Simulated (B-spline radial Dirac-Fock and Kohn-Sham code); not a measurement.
## Levels of muonic ¹⁰²Ru

Nucleus: ¹⁰²Ru, Gaussian distribution, rms radius 4.4809 fm (measured, Angeli and Marinova 2013).

Model: the Dirac equation of a negative muon with reduced mass in the field of a spherical finite nucleus, with the Uehling potential to all orders; nuclear polarisation, deformation, hyperfine structure, self-energy, higher-order vacuum polarisation, relativistic recoil and electron screening are left out. Program: an atomic code on a B-spline grid.

```tsv
level	binding (keV)	point nucleus, no QED (keV)	vacuum polarisation (keV)	⟨r⟩ (fm)
1s1/2	4289	5588	29.958	11.0
2s1/2	1223	1406	6.093	38.7
2p1/2	1399	1406	7.544	28.1
2p3/2	1370	1369	7.076	28.9
3s1/2	565.1	620.9	2.033	83.9
3p1/2	618.0	620.9	2.327	71.0
3p3/2	609.7	609.7	2.212	72.1
3d3/2	611.6	609.7	1.873	60.1
3d5/2	608.0	606.2	1.831	60.7
4d3/2	343.5	342.8	0.761	120.7
4d5/2	342.0	341.3	0.745	121.4
4f5/2	341.9	341.3	0.603	104.0
4f7/2	341.2	340.6	0.597	104.3
```

Problem. By how much does the finite nuclear size lower the 1s binding energy?

Solution. By 1329 keV, 23.79 % of the point-nucleus value (point value plus vacuum polarisation less the binding energy). The 1s orbit has ⟨r⟩ = 11.0 fm.

Values without a named source are computed, but for edge energies of neutral atoms, which are taken from tables.
